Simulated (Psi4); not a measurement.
Psi4 was given this input:
```
memory 2 GB

molecule {
0 2
C    -1.19313295    0.22923342   -0.14377722
C     0.17798836   -0.43028425   -0.21453957
N     1.14617846    0.31410065    0.45646090
H    -1.93180819   -0.36761044   -0.67294346
H    -1.14924284    1.21969932   -0.58787706
H    -1.49733299    0.33708216    0.89352925
H     0.12084398   -1.46133405    0.19198873
H     0.46550918   -0.58740119   -1.27484163
H     2.05964920   -0.13283533    0.40481861
}

set {
  basis cc-pvtz
  reference uks
}

energy('blyp')
print_variables()
```

Q: What does this run give for the <S^2>, nuclear repulsion energy, dipole moment, total energy, number of basis functions?

A: 
```json
{
  "<S^2>": "0.753",
  "nuclear_repulsion_energy": "76.3918 Eh",
  "dipole_moment": "1.76 D",
  "total_energy": "-134.4882 Eh",
  "number_of_basis_functions": "174"
}
```

These values belong to the state on which the SCF converged, which isn't shown to be the lowest.

Q: Roughly what does it cost on one core?

A: very roughly 50 core-seconds.
